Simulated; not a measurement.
Calculated with an electronic-structure code (gas phase, PBE0-D4/def2-TZVP geometries, no zero-point term in ΔE). CCSD(T)/CBS adds triple-zeta CCSD(T) − MP2 to the extrapolated MP2 energy (def2 sets, frozen cores). Functionals use def2-TZVPP. B3LYP here is the variant with VWN-RPA as its local correlation; programs differ in this. For Se outer-core shells are correlated without core-valence functions, which leaves a few kJ/mol of doubt a bond. Scalar relativity is left out up to krypton. One conformer a species, not always the lowest.

Consider the ligand exchange at a B–Se bond: `C[Se]BCl` + `CCNC` → `CCN(C)BCl` + `C[SeH]`.

```csv
level,ΔE (kJ/mol),difference from CCSD(T)/CBS
B3LYP-D4,-72.0,-4.1
ωB97M-V,-72.9,-5.0
PBE,-58.4,9.5
PBE0,-61.8,6.1
B3LYP,-66.5,1.4
MP2/def2-TZVPP,-69.0,-1.1
SCS-MP2/def2-TZVPP,-70.4,-2.5
HF/def2-QZVPP,-70.5,-2.6
MP2/def2-QZVPP,-67.7,0.2
HF/CBS(def2),-70.6,-2.7
CCSD(T)/CBS,-67.9,0
```

Largest T1 diagnostic among the species: 0.012.

The D4 term adds −5.5 kJ/mol with B3LYP and −3.4 kJ/mol with PBE0; it sums over pairs of atoms, weighted by their polarisabilities, and B3LYP, whose exchange is more repulsive, gets the larger term. From PBE to PBE0 (25 % exact exchange), in def2-TZVPP and without D4, ΔE moves by −3.4 kJ/mol.

CCSD(T)/CBS has its own doubt, a few kJ/mol and more with outer-core shells, so smaller differences from it don't rank the levels.

Wall-clock times of runs on species here (6 to 15 atoms): PBE0-D4/def2-TZVPP single point (4 runs), 1.5 to 20 s each on 2 to 4 threads, plus one NVIDIA H100 GPU for one of the runs; PBE0-D4/def2-TZVP vibrational analysis (3 runs), 43 s to 2 min each on 2 to 4 threads. They ran on AMD EPYC 7R13 or Arm Neoverse V1 (where recorded). Some hosts and some GPUs were shared with other jobs. The program was a development build.
